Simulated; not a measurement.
## Molecular dynamics of ClH₅OSi₂

Input:

```yaml
crystal:
  periodic: [false, false, false]
  atoms:
    - { symbol: Si, position_ang: [0.051557, -0.053179, -0.170227] }
    - { symbol: O, position_ang: [-0.527308, -0.438847, 1.346051] }
    - { symbol: Si, position_ang: [-1.438067, -0.457082, 2.78824] }
    - { symbol: H, position_ang: [-2.681439, -1.271703, 2.580597] }
    - { symbol: H, position_ang: [-0.594183, -1.0802, 3.858521] }
    - { symbol: H, position_ang: [-1.806398, 0.945807, 3.171454] }
    - { symbol: H, position_ang: [1.509723, 0.263548, -0.110202] }
    - { symbol: Cl, position_ang: [-0.935305, 1.777919, -0.896341] }
    - { symbol: H, position_ang: [-0.295678, -1.120263, -1.156792] }
basis:
  gaussian: { orbitals: "6-31G" }
hamiltonian:
  xc: b3lyp
  dispersion: d4
md:
  timestep: 0.5
  n_steps: 166
  ensemble: nvt_langevin
  temperature: 300.0
  initial_velocities: maxwell_boltzmann
  seed: 891457
  friction: 0.005
```

Run as:

```bash
$ dft run input.yaml --threads 1 --pin off --max-ram 2048MiB --backend cpu --events-out ev --progress --plain --runs-dir out
```

It starts from a relaxed structure.

Output, in part (one step line in 2, the closing report, with atoms numbered from 0):

```
md step     0: t =     0.00 fs  T =   266.7 K  F+E_penalty+E_count = -30406.38636939 eV  E_kin = 0.310224 eV  (24 SCF iters)
md step     2: t =     1.00 fs  T =   260.8 K  F+E_penalty+E_count = -30406.37968338 eV  E_kin = 0.303443 eV  (23 SCF iters)
md step     4: t =     2.00 fs  T =   270.8 K  F+E_penalty+E_count = -30406.36109209 eV  E_kin = 0.314981 eV  (23 SCF iters)
md step     6: t =     3.00 fs  T =   254.1 K  F+E_penalty+E_count = -30406.33567541 eV  E_kin = 0.295656 eV  (22 SCF iters)
md step     8: t =     4.00 fs  T =   242.5 K  F+E_penalty+E_count = -30406.30951479 eV  E_kin = 0.282164 eV  (22 SCF iters)
md step    10: t =     5.00 fs  T =   235.2 K  F+E_penalty+E_count = -30406.28815210 eV  E_kin = 0.273665 eV  (21 SCF iters)
md step    12: t =     6.00 fs  T =   214.5 K  F+E_penalty+E_count = -30406.27344451 eV  E_kin = 0.249557 eV  (22 SCF iters)
md step    14: t =     7.00 fs  T =   217.5 K  F+E_penalty+E_count = -30406.26487036 eV  E_kin = 0.253040 eV  (22 SCF iters)
md step    16: t =     8.00 fs  T =   212.7 K  F+E_penalty+E_count = -30406.25912870 eV  E_kin = 0.247388 eV  (22 SCF iters)
md step    18: t =     9.00 fs  T =   213.4 K  F+E_penalty+E_count = -30406.25589229 eV  E_kin = 0.248243 eV  (22 SCF iters)
md step    20: t =    10.00 fs  T =   214.9 K  F+E_penalty+E_count = -30406.25527269 eV  E_kin = 0.250027 eV  (23 SCF iters)
md step    22: t =    11.00 fs  T =   209.8 K  F+E_penalty+E_count = -30406.25869133 eV  E_kin = 0.244055 eV  (22 SCF iters)
md step    24: t =    12.00 fs  T =   208.4 K  F+E_penalty+E_count = -30406.26756579 eV  E_kin = 0.242473 eV  (23 SCF iters)
md step    26: t =    13.00 fs  T =   214.9 K  F+E_penalty+E_count = -30406.28085222 eV  E_kin = 0.249951 eV  (23 SCF iters)
md step    28: t =    14.00 fs  T =   229.9 K  F+E_penalty+E_count = -30406.29479894 eV  E_kin = 0.267412 eV  (23 SCF iters)
md step    30: t =    15.00 fs  T =   240.7 K  F+E_penalty+E_count = -30406.30689776 eV  E_kin = 0.280032 eV  (23 SCF iters)
md step    32: t =    16.00 fs  T =   236.2 K  F+E_penalty+E_count = -30406.31301191 eV  E_kin = 0.274822 eV  (23 SCF iters)
md step    34: t =    17.00 fs  T =   231.9 K  F+E_penalty+E_count = -30406.31263320 eV  E_kin = 0.269822 eV  (23 SCF iters)
md step    36: t =    18.00 fs  T =   230.2 K  F+E_penalty+E_count = -30406.30771756 eV  E_kin = 0.267777 eV  (23 SCF iters)
md step    38: t =    19.00 fs  T =   233.8 K  F+E_penalty+E_count = -30406.30006125 eV  E_kin = 0.271966 eV  (22 SCF iters)
md step    40: t =    20.00 fs  T =   240.4 K  F+E_penalty+E_count = -30406.29009977 eV  E_kin = 0.279666 eV  (23 SCF iters)
md step    42: t =    21.00 fs  T =   211.1 K  F+E_penalty+E_count = -30406.27850089 eV  E_kin = 0.245556 eV  (22 SCF iters)
md step    44: t =    22.00 fs  T =   202.2 K  F+E_penalty+E_count = -30406.26900298 eV  E_kin = 0.235226 eV  (23 SCF iters)
md step    46: t =    23.00 fs  T =   189.1 K  F+E_penalty+E_count = -30406.26138024 eV  E_kin = 0.220006 eV  (23 SCF iters)
md step    48: t =    24.00 fs  T =   179.6 K  F+E_penalty+E_count = -30406.25793386 eV  E_kin = 0.208917 eV  (22 SCF iters)
md step    50: t =    25.00 fs  T =   182.5 K  F+E_penalty+E_count = -30406.26234475 eV  E_kin = 0.212346 eV  (23 SCF iters)
md step    52: t =    26.00 fs  T =   188.6 K  F+E_penalty+E_count = -30406.27148993 eV  E_kin = 0.219417 eV  (22 SCF iters)
md step    54: t =    27.00 fs  T =   205.6 K  F+E_penalty+E_count = -30406.28525363 eV  E_kin = 0.239186 eV  (22 SCF iters)
md step    56: t =    28.00 fs  T =   225.9 K  F+E_penalty+E_count = -30406.30141326 eV  E_kin = 0.262825 eV  (23 SCF iters)
md step    58: t =    29.00 fs  T =   218.8 K  F+E_penalty+E_count = -30406.31433352 eV  E_kin = 0.254563 eV  (23 SCF iters)
md step    60: t =    30.00 fs  T =   230.0 K  F+E_penalty+E_count = -30406.32161428 eV  E_kin = 0.267601 eV  (23 SCF iters)
md step    62: t =    31.00 fs  T =   235.6 K  F+E_penalty+E_count = -30406.32253877 eV  E_kin = 0.274076 eV  (23 SCF iters)
md step    64: t =    32.00 fs  T =   233.6 K  F+E_penalty+E_count = -30406.31886758 eV  E_kin = 0.271747 eV  (23 SCF iters)
md step    66: t =    33.00 fs  T =   238.8 K  F+E_penalty+E_count = -30406.31444856 eV  E_kin = 0.277798 eV  (23 SCF iters)
md step    68: t =    34.00 fs  T =   235.7 K  F+E_penalty+E_count = -30406.30897155 eV  E_kin = 0.274170 eV  (23 SCF iters)
md step    70: t =    35.00 fs  T =   228.8 K  F+E_penalty+E_count = -30406.30151566 eV  E_kin = 0.266204 eV  (23 SCF iters)
md step    72: t =    36.00 fs  T =   254.1 K  F+E_penalty+E_count = -30406.29341730 eV  E_kin = 0.295648 eV  (24 SCF iters)
md step    74: t =    37.00 fs  T =   236.4 K  F+E_penalty+E_count = -30406.28336115 eV  E_kin = 0.274963 eV  (22 SCF iters)
md step    76: t =    38.00 fs  T =   222.7 K  F+E_penalty+E_count = -30406.27274640 eV  E_kin = 0.259035 eV  (22 SCF iters)
md step    78: t =    39.00 fs  T =   212.3 K  F+E_penalty+E_count = -30406.26464415 eV  E_kin = 0.246975 eV  (22 SCF iters)
md step    80: t =    40.00 fs  T =   207.3 K  F+E_penalty+E_count = -30406.25833958 eV  E_kin = 0.241106 eV  (22 SCF iters)
md step    82: t =    41.00 fs  T =   217.3 K  F+E_penalty+E_count = -30406.25497883 eV  E_kin = 0.252851 eV  (23 SCF iters)
md step    84: t =    42.00 fs  T =   209.2 K  F+E_penalty+E_count = -30406.25348406 eV  E_kin = 0.243357 eV  (22 SCF iters)
md step    86: t =    43.00 fs  T =   210.5 K  F+E_penalty+E_count = -30406.25473760 eV  E_kin = 0.244872 eV  (23 SCF iters)
md step    88: t =    44.00 fs  T =   229.8 K  F+E_penalty+E_count = -30406.25847469 eV  E_kin = 0.267338 eV  (23 SCF iters)
md step    90: t =    45.00 fs  T =   223.7 K  F+E_penalty+E_count = -30406.26533146 eV  E_kin = 0.260228 eV  (23 SCF iters)
md step    92: t =    46.00 fs  T =   220.9 K  F+E_penalty+E_count = -30406.27507612 eV  E_kin = 0.256994 eV  (23 SCF iters)
md step    94: t =    47.00 fs  T =   217.2 K  F+E_penalty+E_count = -30406.28322071 eV  E_kin = 0.252651 eV  (23 SCF iters)
md step    96: t =    48.00 fs  T =   227.3 K  F+E_penalty+E_count = -30406.28831085 eV  E_kin = 0.264370 eV  (23 SCF iters)
md step    98: t =    49.00 fs  T =   234.7 K  F+E_penalty+E_count = -30406.29128001 eV  E_kin = 0.273053 eV  (23 SCF iters)
md step   100: t =    50.00 fs  T =   249.8 K  F+E_penalty+E_count = -30406.29519346 eV  E_kin = 0.290575 eV  (22 SCF iters)
md step   102: t =    51.00 fs  T =   259.3 K  F+E_penalty+E_count = -30406.30055591 eV  E_kin = 0.301666 eV  (23 SCF iters)
md step   104: t =    52.00 fs  T =   245.7 K  F+E_penalty+E_count = -30406.30447912 eV  E_kin = 0.285775 eV  (22 SCF iters)
md step   106: t =    53.00 fs  T =   243.8 K  F+E_penalty+E_count = -30406.30847440 eV  E_kin = 0.283679 eV  (23 SCF iters)
md step   108: t =    54.00 fs  T =   256.6 K  F+E_penalty+E_count = -30406.31116096 eV  E_kin = 0.298548 eV  (22 SCF iters)
md step   110: t =    55.00 fs  T =   260.3 K  F+E_penalty+E_count = -30406.31379450 eV  E_kin = 0.302803 eV  (23 SCF iters)
md step   112: t =    56.00 fs  T =   247.8 K  F+E_penalty+E_count = -30406.31773630 eV  E_kin = 0.288230 eV  (22 SCF iters)
md step   114: t =    57.00 fs  T =   233.0 K  F+E_penalty+E_count = -30406.32154839 eV  E_kin = 0.271001 eV  (22 SCF iters)
md step   116: t =    58.00 fs  T =   238.9 K  F+E_penalty+E_count = -30406.32414112 eV  E_kin = 0.277977 eV  (23 SCF iters)
md step   118: t =    59.00 fs  T =   225.1 K  F+E_penalty+E_count = -30406.32369262 eV  E_kin = 0.261832 eV  (22 SCF iters)
md step   120: t =    60.00 fs  T =   237.4 K  F+E_penalty+E_count = -30406.32037036 eV  E_kin = 0.276147 eV  (22 SCF iters)
md step   122: t =    61.00 fs  T =   230.8 K  F+E_penalty+E_count = -30406.31288537 eV  E_kin = 0.268500 eV  (23 SCF iters)
md step   124: t =    62.00 fs  T =   222.6 K  F+E_penalty+E_count = -30406.30355166 eV  E_kin = 0.258907 eV  (23 SCF iters)
md step   126: t =    63.00 fs  T =   214.8 K  F+E_penalty+E_count = -30406.29500711 eV  E_kin = 0.249873 eV  (22 SCF iters)
md step   128: t =    64.00 fs  T =   224.4 K  F+E_penalty+E_count = -30406.28812436 eV  E_kin = 0.261075 eV  (23 SCF iters)
md step   130: t =    65.00 fs  T =   213.7 K  F+E_penalty+E_count = -30406.28536309 eV  E_kin = 0.248662 eV  (22 SCF iters)
md step   132: t =    66.00 fs  T =   212.9 K  F+E_penalty+E_count = -30406.28613178 eV  E_kin = 0.247726 eV  (22 SCF iters)
md step   134: t =    67.00 fs  T =   200.2 K  F+E_penalty+E_count = -30406.28782448 eV  E_kin = 0.232880 eV  (23 SCF iters)
md step   136: t =    68.00 fs  T =   201.6 K  F+E_penalty+E_count = -30406.28962250 eV  E_kin = 0.234507 eV  (24 SCF iters)
md step   138: t =    69.00 fs  T =   191.8 K  F+E_penalty+E_count = -30406.28943788 eV  E_kin = 0.223084 eV  (23 SCF iters)
md step   140: t =    70.00 fs  T =   198.1 K  F+E_penalty+E_count = -30406.28799962 eV  E_kin = 0.230452 eV  (23 SCF iters)
md step   142: t =    71.00 fs  T =   197.8 K  F+E_penalty+E_count = -30406.28632398 eV  E_kin = 0.230071 eV  (23 SCF iters)
md step   144: t =    72.00 fs  T =   196.3 K  F+E_penalty+E_count = -30406.28529907 eV  E_kin = 0.228395 eV  (23 SCF iters)
md step   146: t =    73.00 fs  T =   200.9 K  F+E_penalty+E_count = -30406.28400485 eV  E_kin = 0.233697 eV  (23 SCF iters)
md step   148: t =    74.00 fs  T =   189.7 K  F+E_penalty+E_count = -30406.28234063 eV  E_kin = 0.220668 eV  (23 SCF iters)
md step   150: t =    75.00 fs  T =   185.9 K  F+E_penalty+E_count = -30406.27966458 eV  E_kin = 0.216215 eV  (22 SCF iters)
md step   152: t =    76.00 fs  T =   176.7 K  F+E_penalty+E_count = -30406.27547799 eV  E_kin = 0.205593 eV  (23 SCF iters)
md step   154: t =    77.00 fs  T =   187.6 K  F+E_penalty+E_count = -30406.26997597 eV  E_kin = 0.218254 eV  (23 SCF iters)
md step   156: t =    78.00 fs  T =   185.3 K  F+E_penalty+E_count = -30406.26299104 eV  E_kin = 0.215533 eV  (23 SCF iters)
md step   158: t =    79.00 fs  T =   189.9 K  F+E_penalty+E_count = -30406.25560824 eV  E_kin = 0.220916 eV  (22 SCF iters)
md step   160: t =    80.00 fs  T =   183.9 K  F+E_penalty+E_count = -30406.24861118 eV  E_kin = 0.213889 eV  (22 SCF iters)
md step   162: t =    81.00 fs  T =   185.2 K  F+E_penalty+E_count = -30406.24480306 eV  E_kin = 0.215457 eV  (23 SCF iters)
md step   164: t =    82.00 fs  T =   190.3 K  F+E_penalty+E_count = -30406.24337996 eV  E_kin = 0.221374 eV  (22 SCF iters)
md step   166: t =    83.00 fs  T =   194.2 K  F+E_penalty+E_count = -30406.24295699 eV  E_kin = 0.225976 eV  (25 SCF iters)
Total energy: -30406.24324128 eV, -1117.4088290252 hartree
Atom 0 at     0.203109    -0.010466    -0.135041 Å, force     0.130235     0.464129     0.558648 eV/Å
Atom 1 at    -0.345697    -0.659970     1.306245 Å, force    -1.183850    -0.365758     0.799633 eV/Å
Atom 2 at    -1.586759    -0.960706     2.526682 Å, force     1.328538    -0.348220    -0.411416 eV/Å
Atom 3 at    -2.162018    -2.366607     2.364968 Å, force     0.101295     0.478202    -0.084605 eV/Å
Atom 4 at    -0.884394    -0.874243     3.856360 Å, force    -0.072240    -0.065393    -0.108792 eV/Å
Atom 5 at    -2.588731     0.114504     2.456608 Å, force    -0.469307     0.234502    -0.122355 eV/Å
Atom 6 at     1.653235     0.229478     0.088585 Å, force     0.100201     0.373871    -0.150918 eV/Å
Atom 7 at    -0.901832     1.910081    -0.549549 Å, force     0.375538    -0.540016     0.040962 eV/Å
Atom 8 at    -0.000245    -0.907493    -1.275833 Å, force    -0.310410    -0.231317    -0.521157 eV/Å
Dipole moment:     0.002908    -0.511792     0.182760 e Å
```

The run went to its last step. The mean temperature of the second half is 28 % below the set value. A run of 0.083 ps of so small a system gives no equilibrium averages. Limits of this set-up: no polarisation functions.

The same pairs are bonded in the first frame and the last. Pairs count as bonded within 1.25 times the sum of covalent radii (0.12 Å more for H–H).

Last frame:

```xyz
9
Properties=species:S:1:pos:R:3
Si 0.203 -0.011 -0.135
O -0.346 -0.660 1.306
Si -1.587 -0.961 2.527
H -2.162 -2.367 2.365
H -0.884 -0.874 3.856
H -2.589 0.115 2.457
H 1.653 0.230 0.089
Cl -0.902 1.910 -0.549
H 0.000 -0.907 -1.276
```

Run time: 9 min on 1 thread of Arm Neoverse V1, with other jobs on the host, peak memory 0.13 GiB.
